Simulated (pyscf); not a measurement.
O=Mo(=O)(F)–F (SMILES [O]=[Mo](=[O])([F])[F]) + HO–SiH₃ (SMILES O[SiH3]) → O=Mo(OH)(F)(F)–O–SiH₃ (SMILES [O]=[Mo]([OH])([F])([F])[O][SiH3]), an addition across a multiple bond or ene-type step (singlet surface; O–Si broken, O–Si, Mo–O formed). Structures and frequencies: ωB97X-D3(BJ)/def2-SVP in PySCF. Energies in kcal/mol from the separated reactants.

Small-basis levels: PySCF, no dispersion term, spherical d functions. GFN2-xTB: tblite. Cost: rough CPU time at the saddle relative to B3LYP/6-31G*+LANL2DZ, from one job on a shared machine.

```
level                   barrier  reaction energy        cost
----------------------  -------  ---------------  ----------
SVWN5/6-31G*+LANL2DZ      -15.6            -22.5           1
PBE/6-31G*+LANL2DZ            ?             -8.4           2
B3LYP/LANL2DZ              -4.8            -19.1         0.7
M06-2X/6-31G*+LANL2DZ      -0.3            -11.5           3
PBE/def2-SVP               -1.8            -13.7           2
GFN2-xTB                      ?            -51.0           –
ωB97M-D3(BJ)/def2-TZVP        ?             -8.7           –
```

### Question
What belongs in the gaps?

### Answer

- PBE/6-31G*+LANL2DZ, barrier: 0.8
- GFN2-xTB, barrier: -30.2
- ωB97M-D3(BJ)/def2-TZVP, barrier: 4.9

GFN2-xTB puts the barrier 35.1 kcal/mol under the last row, the largest difference among the barriers; its reaction energy is further off still. At SVWN5/6-31G*+LANL2DZ, B3LYP/LANL2DZ, M06-2X/6-31G*+LANL2DZ, PBE/def2-SVP, GFN2-xTB this geometry lies under the separated reactants. That alone doesn't rule out a barrier, since an adduct comes before the saddle. All entries are single points on another level's structures. ωB97M-D3(BJ)/def2-TZVP has limits of its own. On the reactant side the descent ends in an adduct with a Mo–O contact, 15.1 kcal/mol under the separated species and 15.6 kcal/mol under the saddle at ωB97X-D3(BJ)/def2-TZVP. What is counted as formed (Mo–O) is already present as a longer contact in the reactant adduct; forming that adduct is a step of its own. At ωB97X-D3(BJ)/def2-TZVP the barrier from the zero used here is 0.4 kcal/mol. A second saddle found between the same species, which moves H instead of the silyl group, lies higher at ωB97X-D3(BJ)/def2-SVP; others not found may lie lower. In the def2 sets elements past Kr carry core potentials, without spin-orbit coupling.
